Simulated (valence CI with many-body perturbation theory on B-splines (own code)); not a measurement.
## Level structure of Mt4+

Calculated by configuration interaction combined with many-body perturbation theory (CI+MBPT): five valence electrons over a frozen Dirac-Fock core [Rn] 5f14, radial functions for each j: 7 s, 7 p, 8 d, 6 f, 4 g, 1 h, with the one-electron correlation potential Σ1 (screened to all orders), the two-electron term Σ2, the three-electron term Σ3, Breit, model QED; selected single and double excitations, second order for the rest, scaled by the run's own slope (own B-spline code, finite nucleus).

No measured levels were compared; by estimate terms of the open shell hold to 2 to 4 % of their energy, and close levels can change places; different configurations can be misplaced against each other by 1,000 to 8,000 cm⁻¹. Among the levels kept, up to 1700 cm⁻¹ of a level comes from second order outside the variational space, and about a tenth of that is noise between levels of different J, which matters for small intervals. Only levels of the ground parity were solved; by the run's estimate the other parity begins above the list, which can be wrong where configurations are misplaced.

Levels 1 to 33 of 33, with energies above the lowest level, (6d3/2^4 6d5/2) J=5/2. "Leading %" is the weight of the configuration and term that name the level; weights of strongly mixed levels are sums over their largest components and can fall short, so below about 35 % the name and the second component can differ from the true leading terms, or belong to a minority configuration. In the jj column 3d3/2^4 stands for four electrons in 3d with j = 3/2.

| No. | Configuration | Term | J | E (cm⁻¹) | Leading % | Leading jj | Second component |
| --- | --- | --- | --- | --- | --- | --- | --- |
| 1 | 6d5 | 6S | 5/2 | 0.0 | 36 | 6d3/2^4 6d5/2 (69 %) | 30 % 6d5 4P |
| 2 | 6d4.7s | 4P | 1/2 | 8678 | 40 | 6d3/2^4 7s (72 %) | 36 % 6d4.7s 6D |
| 3 | 6d5 | 6S | 5/2 | 13698 | 31 | 6d3/2^3 6d5/2^2 (62 %) | 26 % 6d5 2F |
| 4 | 6d4.7s | 6D | 3/2 | 19403 | 24 | 6d3/2^3 6d5/2^2 (45 %) | 22 % 6d5 4P |
| 5 | 6d5 | 4G | 7/2 | 22614 | 38 | 6d3/2^3 6d5/2^2 (92 %) | 21 % 6d5 4D |
| 6 | 6d4.7s | 6D | 3/2 | 23996 | 48 | 6d3/2^3 6d5/2 7s (46 %) | 19 % 6d5 4D |
| 7 | 6d5 | 4D | 5/2 | 25282 | 37 | 6d3/2^3 6d5/2^2 (62 %) | 14 % 6d5 2D |
| 8 | 6d5 | 4G | 11/2 | 25816 | 49 | 6d3/2^3 6d5/2^2 (90 %) | 33 % 6d5 2H |
| 9 | 6d4.7s | 6D | 1/2 | 26724 | 24 | 6d3/2^3 6d5/2^2 (44 %) | 24 % 6d5 4P |
| 10 | 6d5 | 4G | 9/2 | 27178 | 44 | 6d3/2^3 6d5/2^2 (82 %) | 19 % 6d5 4F |
| 11 | 6d4.7s | 6D | 5/2 | 29456 | 70 | 6d3/2^3 6d5/2 7s (55 %) | 6 % 6d4.7s 4P |
| 12 | 6d5 | 2F | 7/2 | 29954 | 13 | 6d3/2^3 6d5/2^2 (41 %) | 12 % 6d4.7s 6D |
| 13 | 6d4.7s | 4F | 9/2 | 33419 | 28 | 6d3/2^3 6d5/2 7s (65 %) | 26 % 6d4.7s 6D |
| 14 | 6d5 | 2D | 3/2 | 34007 | 43 | 6d3/2^3 6d5/2^2 (45 %) | 14 % 6d5 4F |
| 15 | 6d5 | 2D | 5/2 | 34012 | 29 | 6d3/2^2 6d5/2^3 (62 %) | 20 % 6d5 4G |
| 16 | 6d4.7s | 6D | 7/2 | 34409 | 40 | 6d3/2^3 6d5/2 7s (38 %) | 16 % 6d5 2F |
| 17 | 6d5 | 4P | 1/2 | 36839 | 33 | 6d3/2^2 6d5/2^3 (35 %) | 29 % 6d4.7s 4D |
| 18 | 6d5 | 4D | 7/2 | 40064 | 39 | 6d3/2^2 6d5/2^3 (72 %) | 23 % 6d5 4G |
| 19 | 6d5 | 4P | 3/2 | 41023 | 30 | 6d3/2^2 6d5/2^3 (50 %) | 21 % 6d5 4F |
| 20 | 6d5 | 4D | 1/2 | 41156 | 43 | 6d3/2^2 6d5/2^3 (44 %) | 17 % 6d4.7s 6D |
| 21 | 6d4.7s | 4H | 7/2 | 42225 | 31 | 6d3/2^3 6d5/2 7s (61 %) | 11 % 6d4.7s 2G |
| 22 | 6d5 | 2I | 11/2 | 42759 | 54 | 6d3/2^2 6d5/2^3 (87 %) | 34 % 6d5 4G |
| 23 | 6d5 | 2F | 5/2 | 42896 | 34 | 6d3/2^2 6d5/2^3 (65 %) | 19 % 6d5 4G |
| 24 | 6d5 | 2G | 9/2 | 44072 | 33 | 6d3/2^2 6d5/2^3 (56 %) | 26 % 6d5 4G |
| 25 | 6d5 | 2D | 3/2 | 44611 | 14 | 6d3/2^3 6d5/2 7s (39 %) | 13 % 6d4.7s 4P |
| 26 | 6d5 | 4F | 5/2 | 46267 | 34 | 6d3/2^2 6d5/2^3 (44 %) | 18 % 6d4.7s 4F |
| 27 | 6d5 | 2F | 7/2 | 47824 | 22 | 6d3/2^2 6d5/2^3 (44 %) | 20 % 6d5 2G |
| 28 | 6d5 | 2I | 13/2 | 47973 | 97 | 6d3/2^2 6d5/2^3 (97 %) |  |
| 29 | 6d4.7s | 4G | 5/2 | 49247 | 37 | 6d3/2^3 6d5/2 7s (63 %) | 11 % 6d4.7s 4F |
| 30 | 6d4.7s | 4H | 9/2 | 49875 | 32 | 6d3/2^2 6d5/2^2 7s (41 %) | 14 % 6d5 4F |
| 31 | 6d5 | 2H | 9/2 | 52070 | 32 | 6d3/2^2 6d5/2^3 (65 %) | 31 % 6d5 4F |
| 32 | 6d5 | 2G | 7/2 | 52210 | 26 | 6d3/2^2 6d5/2^3 (45 %) | 19 % 6d4.7s 4G |
| 33 | 6d5 | 2S | 1/2 | 53103 | 33 | 6d3/2^2 6d5/2^2 7s (30 %) | 28 % 6d4.7s 4P |

The ionisation energy to 6d4 3P_0 of the next ion comes out as 50.855 eV (NIST: 50 ± 1.9 eV (theoretical)). All 33 levels together are meant to be complete up to 54103 cm⁻¹.

Time and hardware: the run behind this needed 4.4 min (wall time) on one thread of Arm Neoverse V2. The host was shared with other jobs.
